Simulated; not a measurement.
The berkelium ion Bk+, configuration [Rn] 5f9 7s1.

Method: scalar-relativistic Kohn-Sham, PBE, spin-polarised, spherical densities, finite nucleus; open shells are filled with parallel spins first (spin-orbit coupling, left out, can overturn this in heavy ions); Fermi nuclear charge, rms radius 5.82 fm (estimated from 0.836 A^(1/3) + 0.57 fm); hard spherical wall at 2 bohr; computed with a radial shooting solver on a logarithmic mesh with Libxc functionals.

Energy parts (Ry):
total: -64056.9757
kinetic: 77243.5040
electron-nucleus: -164366.1359
Hartree: 24115.5362
exchange-correlation: -1049.8800

Orbitals (lengths in bohr, moments of r in powers of bohr):
| orbital | occ. | eigenvalue (Ry) | <r^4> |
|---|---|---|---|
| 1s up | 1 | -9700.638 | 1.471e-07 |
| 1s down | 1 | -9700.626 | 1.471e-07 |
| 2s up | 1 | -1847.383 | 0.00001960 |
| 2s down | 1 | -1847.374 | 0.00001960 |
| 2p up | 3 | -1504.404 | 0.00001887 |
| 2p down | 3 | -1504.396 | 0.00001887 |
| 3s up | 1 | -470.4758 | 0.0006895 |
| 3s down | 1 | -470.4190 | 0.0006894 |
| 3p up | 3 | -376.4238 | 0.0008575 |
| 3p down | 3 | -376.3640 | 0.0008574 |
| 3d up | 5 | -301.1710 | 0.0006673 |
| 3d down | 5 | -301.1227 | 0.0006671 |
| 4s up | 1 | -119.8671 | 0.01359 |
| 4s down | 1 | -119.8244 | 0.01359 |
| 4p up | 3 | -89.22942 | 0.01942 |
| 4p down | 3 | -89.19162 | 0.01941 |
| 4d up | 5 | -60.61655 | 0.02411 |
| 4d down | 5 | -60.57477 | 0.02407 |
| 4f up | 7 | -31.11029 | 0.02582 |
| 4f down | 7 | -31.05053 | 0.02573 |
| 5s up | 1 | -23.87865 | 0.2382 |
| 5s down | 1 | -23.70759 | 0.2362 |
| 5p up | 3 | -14.34772 | 0.4114 |
| 5p down | 3 | -14.12964 | 0.4077 |
| 5d up | 5 | -4.99746 | 0.8026 |
| 5d down | 5 | -4.73980 | 0.7984 |
| 6s up | 1 | -0.32460 | 2.802 |
| 6s down | 1 | -0.07618 | 2.812 |
| 6p up | 3 | 2.88638 | 3.424 |
| 6p down | 3 | 3.11067 | 3.431 |
| 5f up | 7 | 3.59703 | 1.814 |
| 5f down | 2 | 3.87108 | 1.821 |
| 6d up | 0 | 7.16371 | 3.840 |
| 6d down | 0 | 7.37248 | 3.843 |
| 6f up | 0 | 13.04291 | 3.644 |
| 6f down | 0 | 13.25725 | 3.633 |
| 7s up | 1 | 13.88421 | 4.093 |
| 7s down | 0 | 14.13717 | 4.091 |
| 7p up | 0 | 18.22297 | 4.010 |
| 7p down | 0 | 18.46977 | 4.016 |

The highest occupied level is 7s up at 188.90 eV. The configuration is held as typed, so some empty levels lie below it. Summed over all electrons, <r^2> = 40.80 bohr^2, which gives a Langevin (diamagnetic) susceptibility term of -32.3 x 10^-6 cm^3/mol. The electron density at the nucleus is 1.055e+07 e/bohr^3 (large components only).

Timing: the calculation behind this took 0.38 s on one thread (processor not recorded).
